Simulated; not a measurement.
Species: the astatine ion At3+. Configuration: [Hg] 6p2. Calculated with a radial shooting solver on a logarithmic mesh with Libxc functionals: Dirac Kohn-Sham, PBE, spin-unpolarised, spherical densities, point nucleus; open shells fill j = l - 1/2 first.

Normalised radial functions P(r) = r R(r) (large component), r in bohr:

r           6s1/2
0.002644   0.0807
0.003583   0.0920
0.004817   0.1002
0.006477   0.1021
0.008778   0.0927
0.0118     0.0671
0.01599    0.0197
0.0215    -0.0450
0.02914   -0.1153
0.03918   -0.1554
0.05268   -0.1256
0.0714    -0.0008
0.09599    0.1594
0.1301     0.2160
0.1749     0.0473
0.237     -0.2381
0.3187    -0.2811
0.4285     0.0639
0.5807     0.4421
0.7807     0.3195
1.058     -0.2871
1.423     -0.7963
1.928     -0.8300
2.592     -0.5038
3.485     -0.1815
4.723     -0.0332
6.35      -0.0028

6s1/2: eigenvalue -46.440 eV, 5 radial nodes at r = 0.0176, 0.0715, 0.184, 0.411, 0.929 bohr, <r> = 1.86 bohr, 90 % of the charge inside 2.65 bohr.

Timing: the run behind this took 0.25 s of wall time on one thread (processor not recorded).
